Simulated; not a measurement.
The actinium ion Ac+, configuration [Rn] 7s2. All-electron calculation, scalar-relativistic Kohn-Sham, PBEsol, spin-polarised, spherical densities, finite nucleus; Fermi nuclear charge, rms radius 5.6697 fm. Program: a radial shooting solver on a logarithmic mesh with Libxc functionals.

Unscreened Slater integrals over Kohn-Sham orbitals (eV). They are taken over the spin-up orbitals.

integral,value
"F0(7s,7s)",6.2483
"F0(7s,6p)",7.5715
"G1(7s,6p)",0.79345
"F0(7s,6s)",7.7619
"G0(7s,6s)",0.34526
"F0(7s,5d)",8.0922
"G2(7s,5d)",0.31324
"F0(6p,6p)",12.523
"F2(6p,6p)",6.8495
"F0(6p,6s)",13.659
"G1(6p,6s)",8.5562
"F0(6p,5d)",15.278
"F2(6p,5d)",5.1076
"G1(6p,5d)",1.5976
"G3(6p,5d)",1.4976
"F0(6s,6s)",15.335
"F0(6s,5d)",18.040
"G2(6s,5d)",3.2613
"F0(5d,5d)",25.471
"F2(5d,5d)",13.505
"F4(5d,5d)",9.1701

The run behind this took 0.28 s of wall time on one thread (processor not recorded).
